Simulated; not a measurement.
The numbers below are computed, except where a source is named.
Species: Es35+. Configuration: [Kr] 4d10 4f14 5s2 5p2 (the NIST ground configuration). Code: a radial shooting solver on a logarithmic mesh with Libxc functionals. Model: scalar-relativistic Kohn-Sham, PBE, spin-polarised, spherical densities, finite nucleus; open shells are filled with parallel spins first (spin-orbit coupling, left out, can overturn this in heavy ions); Fermi nuclear charge, rms radius 5.85 fm (estimated from 0.836 A^(1/3) + 0.57 fm).

Normalised radial functions P(r) = r R(r), r in bohr:

r         4d down  4f down    5s up
0.002114   0.0006   0.0000   0.3086
0.002753   0.0012   0.0000   0.3381
0.003556   0.0024   0.0000   0.3576
0.00463    0.0048   0.0000   0.3611
0.005981   0.0092   0.0001   0.3390
0.007726   0.0177   0.0002   0.2812
0.01006    0.0343   0.0006   0.1745
0.013      0.0641   0.0016   0.0212
0.01692    0.1190   0.0040  -0.1775
0.02186    0.2099   0.0095  -0.3753
0.02824    0.3545   0.0223  -0.5135
0.03677    0.5725   0.0516  -0.5022
0.0475     0.8410   0.1113  -0.2694
0.06185    1.1146   0.2313   0.1768
0.07989    1.2430   0.4372   0.6160
0.1032     1.0505   0.7570   0.7289
0.1344     0.3756   1.1922   0.2508
0.1736    -0.6434   1.6263  -0.5791
0.226     -1.6361   1.9113  -1.0510
0.292     -2.0282   1.8635  -0.5032
0.3802    -1.6738   1.4536   0.7888
0.4911    -0.9502   0.8782   1.6519
0.6344    -0.3528   0.3814   1.4679
0.826     -0.0736   0.1028   0.6903
1.067     -0.0082   0.0162   0.1737
1.389     -0.0003   0.0011   0.0187
1.795     0.0000   0.0000   0.0008

4d down: eigenvalue -2017.7 eV, 1 radial node at r = 0.149 bohr, <r> = 0.313 bohr, 90 % of the charge inside 0.460 bohr. 4f down: eigenvalue -1599.2 eV, 0 radial nodes, <r> = 0.299 bohr, 90 % of the charge inside 0.455 bohr. 5s up: eigenvalue -1397.1 eV, 4 radial nodes at r = 0.0134, 0.0562, 0.146, 0.326 bohr, <r> = 0.536 bohr, 90 % of the charge inside 0.746 bohr.

Timing: the run behind this needed 0.26 s of wall time on one thread (processor not recorded).
